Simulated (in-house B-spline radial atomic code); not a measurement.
# The bohrium ion Bh⁶⁺: [Rn] 5f14 6d1

Method: Dirac-Kohn-Sham PBE0, spherical fractional occupations, exact exchange averaged over the configuration, Fermi nucleus of rms radius 5.97332 fm. Calculated with a B-spline radial code for spherical atoms.

Z_r = [3n² - l(l+1)]/(2<r>); Z_e = n√(-2ε); the last column is Slater's effective charge. Values are occupation-weighted means over j. An effective charge above Z reflects the relativistic contraction of the inner shells.

| shell | electrons | ε (eV) | <r> (bohr) | Z_r | Z_e | Slater |
| --- | --- | --- | --- | --- | --- | --- |
| 1s | 2 | -169570 | 0.0107 | 140.20 | 111.64 | 106.70 |
| 2s | 2 | -33810 | 0.04394 | 136.55 | 99.70 | 102.85 |
| 2p | 6 | -27253 | 0.04289 | 116.57 | 89.51 | 102.85 |
| 3s | 2 | -9012.2 | 0.1157 | 116.68 | 77.21 | 95.75 |
| 3p | 6 | -7211.9 | 0.1223 | 102.22 | 69.07 | 95.75 |
| 3d | 10 | -5608.3 | 0.1146 | 91.62 | 60.91 | 85.85 |
| 4s | 2 | -2565 | 0.2487 | 96.51 | 54.92 | 79.25 |
| 4p | 6 | -1968.8 | 0.272 | 84.56 | 48.12 | 79.25 |
| 4d | 10 | -1379.4 | 0.2846 | 73.78 | 40.28 | 67.85 |
| 4f | 14 | -872.86 | 0.2724 | 66.08 | 32.04 | 56.45 |
| 5s | 2 | -687.3 | 0.4982 | 75.27 | 35.54 | 49.35 |
| 5p | 6 | -488.4 | 0.5645 | 64.66 | 29.96 | 49.35 |
| 5d | 10 | -283.02 | 0.651 | 52.99 | 22.80 | 35.85 |
| 6s | 2 | -171.38 | 1.049 | 51.50 | 21.29 | 17.35 |
| 6p | 6 | -118.41 | 1.269 | 41.78 | 17.70 | 17.35 |
| 5f | 14 | -109.76 | 0.8222 | 38.31 | 14.20 | 24.45 |
| 6d | 1 | -68.68 | 1.696 | 30.08 | 13.48 | 7.00 |

The least bound orbital is 6d5/2 at -67.58 eV, and it is also the most diffuse (<r> = 1.723 bohr).

Spin-orbit splittings of the orbital energies (j = l + 1/2 above j = l - 1/2 when positive): 2p 8392 eV, 3p 2012 eV, 3d 362.6 eV, 4p 563.7 eV, 4d 95.45 eV, 4f 27.43 eV, 5p 154.5 eV, 5d 22.54 eV, 6p 30.11 eV, 5f 4.181 eV, 6d 2.755 eV.

For the 1s electron the small component carries 18.3 % of the norm, the zero-frequency Breit interaction raises the level by 883.6 eV, self-energy by 673.2 eV, and vacuum polarisation lowers it by 216.1 eV.

The density falls to 0.001 bohr⁻³ at 2.959 bohr; Σ<r²> = 38.204 bohr² gives, by the non-relativistic formula and without the paramagnetism of open shells, a Langevin diamagnetic susceptibility of -30.26×10⁻⁶ cm³/mol.

Run time: the calculation behind this took 4.3 s of wall time on one thread (processor not recorded).
